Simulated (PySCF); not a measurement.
# Where the electron goes

Cu(CNMe)(vinyl), C4H6CuN (singlet state).
Cartesian coordinates in Å at the PBE0-D3(BJ)/def2-SVP level; atoms count from 1:
```xyz
12
C4H6CuN angstrom
Cu    -0.0461   -0.2862   -0.8729
C     -0.0505   -0.2880    0.9811
N     -0.0601   -0.2766    2.1472
C     -0.0720   -0.2602    3.5528
H     -0.3528   -1.2517    3.9365
H     -0.7996    0.4816    3.9126
H      0.9259    0.0022    3.9332
C     -0.0481   -0.2770   -2.7840
C      0.2225    0.7781   -3.5718
H     -0.2891   -1.1980   -3.3440
H      0.4796    1.7668   -3.1679
H      0.2058    0.7264   -4.6716
```

Method used: PySCF 2.14.0, density-fitted response routines, TDDFT wB97X-D/def2-SVPD, vertical, gas phase, core orbitals frozen in the response.

Kohn–Sham orbitals with the atoms that hold most of them (Löwdin shares over 4%, at most four atoms; ? is withheld):

```tsv
orbital	ε (eV)	atoms
LUMO+2	1.43	C4 36%, Cu1 26%, H5 9%, H7 9%
LUMO+1	0.66	C2 36%, Cu1 29%, N3 24%
LUMO	0.64	C2 35%, Cu1 27%, N3 23%
HOMO	-7.66	?
HOMO-1	-7.94	?
HOMO-2	-9.58	Cu1 72%, C8 8%, C2 6%
HOMO-3	-9.73	Cu1 93%
```

Give the leading atoms of the HOMO-1.

C9 (bonded to C and 2 H) 40%; C8 (bonded to C, Cu and H) 34%; Cu1 (bonded to 2 C) 11%; H11 (bonded to C) 4%. By element: carbon 75% or more, copper 11%, hydrogen 4% or more.

Give the leading atoms of the HOMO.

C8 (bonded to C, Cu and H) 38%; Cu1 (bonded to 2 C) 32%; C9 (bonded to C and 2 H) 13%; H10 (bonded to C) 8%. By element: carbon 51% or more, copper 32%, hydrogen 8% or more.

How does S1 compare with the orbital gap of 8.29 eV?

S1 is at 3.98 eV (f = 0.033), 4.31 eV below the gap, made of HOMO→LUMO (89%). 

For S1 the Löwdin share of copper is 32% in HOMO and 27% in LUMO.

Next come S2 at 4.02 eV (f 0.029), HOMO→LUMO+1 (87%), HOMO-2→LUMO+1 (9%); S3 at 4.59 eV (f 0.0005), HOMO-1→LUMO+1 (70%), HOMO-6→LUMO+1 (27%); S4 at 4.79 eV (f 0.079), HOMO-1→LUMO (59%), HOMO-6→LUMO (18%), HOMO-3→LUMO+1 (9%); S5 at 4.99 eV (f 0.0000), HOMO-4→LUMO+1 (48%), HOMO-3→LUMO (32%), HOMO-5→LUMO (16%).

Orbitals of the list HOMO-3 to LUMO+2 that lie within 0.01 eV of each other are written together with a slash and their weights summed (≥ marks a lower bound); for degenerate orbitals outside that list single weights are arbitrary.

Run time: the TDDFT wB97X-D/def2-SVPD run behind this (12 atoms in its input) took 71 s of wall time on one thread of Intel Xeon at 2.7 GHz, with a peak memory of 0.9 GiB. The host was shared, so the time is rough.
